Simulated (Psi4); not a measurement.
ClO, charge +1, triplet, geometry from GFN2-xTB (a state made from the parent by changing its charge; the spin is typed, not shown lowest); MP2/6-31G** in Psi4.

Input for Psi4:
```
memory 2 GB

molecule mol {
1 3
  Cl   -0.000000   -0.000000   -0.463141
  O     0.000000    0.000000    0.984174
}

set basis 6-31g**
set reference uhf

energy('mp2')
print_variables()
```

It wrote (shortened):

```
    SCF Algorithm Type (re)set to DF.

   => Loading Basis Set <=

    Name: 6-31G**
    Role: ORBITAL
    Keyword: BASIS

         ---------------------------------------------------------
                                   SCF
               by Justin Turney, Rob Parrish, Andy Simmonett
                          and Daniel G. A. Smith
                              UHF Reference
         ---------------------------------------------------------

  ==> Geometry <==

    Molecular point group: c2v
    Full point group: C_inf_v

    Geometry (in Angstrom), charge = 1, multiplicity = 3:

       Center              X                  Y                   Z               Mass
    ------------   -----------------  -----------------  -----------------  -----------------
         CL           0.000000000000     0.000000000000    -0.454238002376    34.968852682000
         O            0.000000000000     0.000000000000     0.993076997624    15.994914619570

  Running in c2v symmetry.

  Rotational constants: A = ************  B =      0.73328  C =      0.73328 [cm^-1]
  Rotational constants: A = ************  B =  21983.11781  C =  21983.11781 [MHz]
  Nuclear repulsion =   49.725250309103409

  Charge       = 1
  Multiplicity = 3
  Electrons    = 24
  Nalpha       = 13
  Nbeta        = 11

  ==> Algorithm <==

  SCF Algorithm Type is DF.
  DIIS enabled.
  MOM disabled.
  Fractional occupation disabled.
  Guess Type is SAD.
  Energy threshold   = 1.00e-08
  Density threshold  = 1.00e-08
  Integral threshold = 1.00e-12

  ==> Primary Basis <==

  Basis Set: 6-31G**
    Blend: 6-31G**
    Number of shells: 14
    Number of basis functions: 34
    Number of Cartesian functions: 34
    Spherical Harmonics?: false
    Max angular momentum: 2

   => Loading Basis Set <=

    Name: (6-31G** AUX)
    Role: JKFIT
    Keyword: DF_BASIS_SCF

  ==> Integral Setup <==

  SCF_SUBTYPE=INCORE selected. In-core MEM_DF algorithm will be used.
  Using in-core AOs.

  ==> MemDFJK: Density-Fitted J/K Matrices <==

    J tasked:                   Yes
    K tasked:                   Yes
    wK tasked:                   No
    Algorithm:                 Core
    Schwarz Cutoff:           1E-12
    Mask sparsity (%):       0.1730
    Fitting Condition:        1E-10

   => Auxiliary Basis Set <=

  Basis Set: (6-31G** AUX)
    Blend: CC-PVDZ-JKFIT
    Number of shells: 60
    Number of basis functions: 211
    Number of Cartesian functions: 211
    Spherical Harmonics?: false
    Max angular momentum: 3

  Minimum eigenvalue in the overlap matrix is 1.6122697130E-02.
  Reciprocal condition number of the overlap matrix is 3.4007315257E-03.
    Using symmetric orthogonalization.

  ==> Pre-Iterations <==

  SCF Guess: Superposition of Atomic Densities via on-the-fly atomic UHF (no occupation information).

   -------------------------
    Irrep   Nso     Nmo
   -------------------------
     A1        18      18
     A2         2       2
     B1         7       7
     B2         7       7
   -------------------------
    Total      34      34
   -------------------------

  ==> Iterations <==

                           Total Energy        Delta E     RMS |[F,P]|

   @DF-UHF iter SAD:  -534.07393398495401   -5.34074e+02   0.00000e+00
   @DF-UHF iter   1:  -533.72867621680950    3.45258e-01   1.99698e-02 ADIIS/DIIS
   @DF-UHF iter   2:  -533.81659866398263   -8.79224e-02   1.08985e-02 ADIIS/DIIS
   @DF-UHF iter   3:  -533.83447810424423   -1.78794e-02   4.17639e-03 ADIIS/DIIS
   @DF-UHF iter   4:  -533.83998356733571   -5.50546e-03   2.45900e-03 ADIIS/DIIS
   @DF-UHF iter   5:  -533.84317091525338   -3.18735e-03   1.10791e-03 ADIIS/DIIS
   @DF-UHF iter   6:  -533.84476718565043   -1.59627e-03   5.49730e-04 ADIIS/DIIS
   @DF-UHF iter   7:  -533.84517046089502   -4.03275e-04   8.48916e-05 DIIS
   @DF-UHF iter   8:  -533.84517805093969   -7.59004e-06   2.16695e-05 DIIS
   @DF-UHF iter   9:  -533.84517840773515   -3.56795e-07   7.77536e-06 DIIS
   @DF-UHF iter  10:  -533.84517846182337   -5.40882e-08   3.47229e-06 DIIS
   @DF-UHF iter  11:  -533.84517847479822   -1.29749e-08   7.29513e-07 DIIS
   @DF-UHF iter  12:  -533.84517847523716   -4.38945e-10   1.48018e-07 DIIS
   @DF-UHF iter  13:  -533.84517847524830   -1.11413e-11   2.99928e-08 DIIS
   @DF-UHF iter  14:  -533.84517847524899   -6.82121e-13   6.93190e-09 DIIS
  Energy and wave function converged.

  ==> Post-Iterations <==

   @Spin Contamination Metric:   3.796932529E-02
   @S^2 Expected:                2.000000000E+00
   @S^2 Observed:                2.037969325E+00
   @S   Expected:                1.000000000E+00
   @S   Observed:                1.000000000E+00

    Orbital Energies [Eh]
    ---------------------

    Alpha Occupied:

[...]
       3B2    -0.856231

    Alpha Virtual:

[...]
    Beta Occupied:

[...]
    Beta Virtual:

[...]
    Final Occupation by Irrep:
             A1    A2    B1    B2
    DOCC [     7,    0,    2,    2 ]
    SOCC [     0,    0,    1,    1 ]
    NA   [     7,    0,    3,    3 ]
    NB   [     7,    0,    2,    2 ]

  @DF-UHF Final Energy:  -533.84517847524899

   => Energetics <=

    Nuclear Repulsion Energy =             49.7252503091034086
    One-Electron Energy =                -826.6387828304285676
    Two-Electron Energy =                 243.0683540460761378
    Total Energy =                       -533.8451784752489857

  UHF NO Occupations:
  HONO-2 :    2 B2 1.9933543
  HONO-1 :    3 B1 1.0000000
  HONO-0 :    3 B2 1.0000000
  LUNO+0 :    4 B2 0.0066457
  LUNO+1 :    4 B1 0.0066457
  LUNO+2 :    8 A1 0.0041527
  LUNO+3 :    9 A1 0.0011549

Computation Completed

Properties will be evaluated at   0.000000,   0.000000,   0.000000 [a0]

Properties computed using the SCF density matrix

 Multipole Moments:

 ------------------------------------------------------------------------------------
     Multipole            Electronic (a.u.)      Nuclear  (a.u.)        Total (a.u.)
 ------------------------------------------------------------------------------------

 L = 1.  Multiply by 2.5417464519 to convert [e a0] to [Debye]
 Dipole X            :          0.0000000            0.0000000            0.0000000
 Dipole Y            :          0.0000000            0.0000000            0.0000000
 Dipole Z            :         -0.7579570            0.4205962           -0.3373607
 Magnitude           :                                                    0.3373607

 ------------------------------------------------------------------------------------

  //>>>>>>>>>>>>>>>>>>>>>>>>>>>>>>>>>>>//
  //               DFMP2               //
  //<<<<<<<<<<<<<<<<<<<<<<<<<<<<<<<<<<<//

   => Loading Basis Set <=

    Name: (6-31G** AUX)
    Role: RIFIT
    Keyword: DF_BASIS_MP2

	 --------------------------------------------------------
	                          DF-MP2
	      2nd-Order Density-Fitted Moller-Plesset Theory

	        Rob Parrish, Justin Turney, Andy Simmonett,
	           Ed Hohenstein, and C. David Sherrill
	 --------------------------------------------------------

	 --------------------------------------------------------
	                 NBF =    34, NAUX =   132
	 --------------------------------------------------------
	   CLASS    FOCC     OCC    AOCC    AVIR     VIR    FVIR
	   ALPHA       0      13      13      21      21       0
	    BETA       0      11      11      23      23       0
	 --------------------------------------------------------

	-----------------------------------------------------------
	 ==================> DF-MP2 Energies <====================
	-----------------------------------------------------------
	 Reference Energy          =    -533.8451784752489857 [Eh]
	 Singles Energy            =      -0.0000000000000000 [Eh]
	 Same-Spin Energy          =      -0.0871559598847156 [Eh]
	 Opposite-Spin Energy      =      -0.2058527223240891 [Eh]
	 Correlation Energy        =      -0.2930086822088047 [Eh]
	 Total Energy              =    -534.1381871574577644 [Eh]
	-----------------------------------------------------------
	 ================> DF-SCS-MP2 Energies <==================
	-----------------------------------------------------------
	 SCS Same-Spin Scale       =       0.3333333333333333 [-]
	 SCS Opposite-Spin Scale   =       1.2000000000000000 [-]
	 SCS Same-Spin Energy      =      -0.0290519866282385 [Eh]
	 SCS Opposite-Spin Energy  =      -0.2470232667889069 [Eh]
	 SCS Correlation Energy    =      -0.2760752534171454 [Eh]
	 SCS Total Energy          =    -534.1212537286661473 [Eh]
	-----------------------------------------------------------

  Variable Map:
  ----------------------------------------------------------------------------
[...]
  Array Variable Map:
  ----------------------------------------------------------------------------
[...]
[...]
```
